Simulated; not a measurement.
Values are calculated unless marked as measured or tabulated.
All-electron atom: the californium ion Cf30+ in [Xe] 4f14.

Code: a radial shooting solver on a logarithmic mesh with Libxc functionals. Model: non-relativistic Kohn-Sham, PBE, spin-polarised, spherical densities, point nucleus; relativity is left out, which matters for an element this heavy.

Energy parts (eV):
total: -801203.03
kinetic: 801087.59
electron-nucleus: -1840955.10
Hartree: 250853.20
exchange-correlation: -12188.72

Orbitals (lengths in bohr, moments of r in powers of bohr; <r^-3> diverges for s and p1/2):
orbital  occ.  eigenvalue (eV)      <r^2>  <1/r>  <r^-3>       <r^4>
1s          2        -115411.1  0.0003177  97.44       -   2.540e-07
2s          2        -20984.61   0.004853  23.17       -  0.00003929
2p          6        -20374.61   0.003557  23.22   34290  0.00002426
3s          2        -6020.128    0.02889  9.190       -    0.001232
3p          6        -5718.264    0.02626  9.159    7894    0.001061
3d         10        -5155.545    0.01973  9.117    1448   0.0006662
4s          2        -2162.318     0.1250  4.251       -     0.02193
4p          6        -2019.347     0.1242  4.182    2146     0.02208
4d         10        -1752.525     0.1203  4.050   366.6     0.02171
4f         14        -1381.660     0.1064  3.852   99.16     0.01897
5s          2        -1034.704     0.4373  2.203       -      0.2571
5p          6        -971.6668     0.4546  2.144   686.8      0.2800

The highest occupied level is 5p at -971.67 eV. Summed over all electrons, <r^2> = 7.735 bohr^2, which gives a Langevin (diamagnetic) susceptibility term of -6.13 x 10^-6 cm^3/mol. Virial ratio -V/T = 2.00014. The electron density at the nucleus is 6.81e+05 e/bohr^3. For comparison, the ionisation energy in NIST's Atomic Spectra Database is 1010 eV (theoretical). In exact Kohn-Sham theory the highest level is minus the ionisation energy, but local and semilocal functionals leave it too shallow, through self-interaction and a potential that decays too fast; potentials with the right tail come closer.

Run time: the run behind this took 0.21 s (wall time) on one thread (processor not recorded).
